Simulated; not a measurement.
WCp2(SH)2 (C₁₀H₁₂S₂W) was relaxed with PBE-D4 (def2-SVP) in these states: neutral singlet, neutral triplet. The geometries follow in no particular order.

In the def2 sets W takes a core potential; there is no spin–orbit coupling.

A:

```xyz
25

W    -0.300   -0.372   -0.247
C     0.164    0.188    2.070
C    -0.444   -1.108    1.971
C    -1.790   -0.931    1.492
C    -1.980    0.464    1.250
C    -0.778    1.153    1.614
H     1.181    0.395    2.420
H     0.014   -2.061    2.264
H    -2.518   -1.729    1.311
H    -2.884    0.928    0.840
H    -0.612    2.234    1.538
C     1.471    1.877   -0.585
C     0.665    1.326   -1.653
C     1.137   -0.009   -1.932
C     2.045   -0.335   -0.866
C     2.318    0.872   -0.116
H     1.362    2.887   -0.169
H    -0.025    1.898   -2.288
H     0.912   -0.612   -2.820
H     2.583   -1.285   -0.769
H     3.002    0.942    0.741
S    -0.190   -2.757   -0.657
H    -0.379   -2.760   -2.011
S    -2.031   -0.142   -1.934
H    -2.923   -1.062   -1.464
```

B:

```xyz
25

W    -0.1054   -0.0618    0.2187
C    -0.3594    0.5460   -1.9563
C    -1.0539    1.5396   -1.1709
C    -2.2054    0.8846   -0.6128
C    -2.1940   -0.4758   -0.9987
C    -1.0360   -0.7230   -1.8091
H     0.5000    0.7357   -2.6077
H    -0.8242    2.6088   -1.0993
H    -2.9227    1.3419    0.0760
H    -2.8997   -1.2385   -0.6547
H    -0.7780   -1.6685   -2.2997
C     2.0595   -0.4295   -0.7370
C     1.8400   -1.3418    0.3333
C     1.7162   -0.5518    1.5381
C     1.8914    0.8314    1.1911
C     2.0849    0.9070   -0.2092
H     2.1722   -0.7059   -1.7918
H     1.7973   -2.4339    0.2673
H     1.5253   -0.9409    2.5423
H     1.8250    1.6787    1.8814
H     2.1874    1.8319   -0.7906
S    -0.9948    1.1483    2.1407
H    -1.5909    0.1440    2.8713
S    -1.0097   -2.0608    1.2741
H    -1.6251   -1.5655    2.4035
```

Task: Judge from the bond lengths which geometry belongs to which state (an estimate).

Result: A is the neutral triplet (W1–C12 2.882 Å, W1–C16 2.902 Å, W1–C2 2.428 Å); B is the neutral singlet (W1–C12 2.395 Å, W1–C16 2.433 Å, W1–C2 2.273 Å).

Run times: of two timed runs behind this (PBE-D4/def2-SVP relaxation; inputs of 25 atoms), the shorter needed 57 s of wall time and the longer 6.1 min, on 4 threads of Intel Xeon Platinum 8259CL. Launch command: `dft run in.yaml --threads 4 --pin off --events-out ev --progress --plain --max-ram 6963MiB`. The hosts were shared with other jobs. The program was a development build.
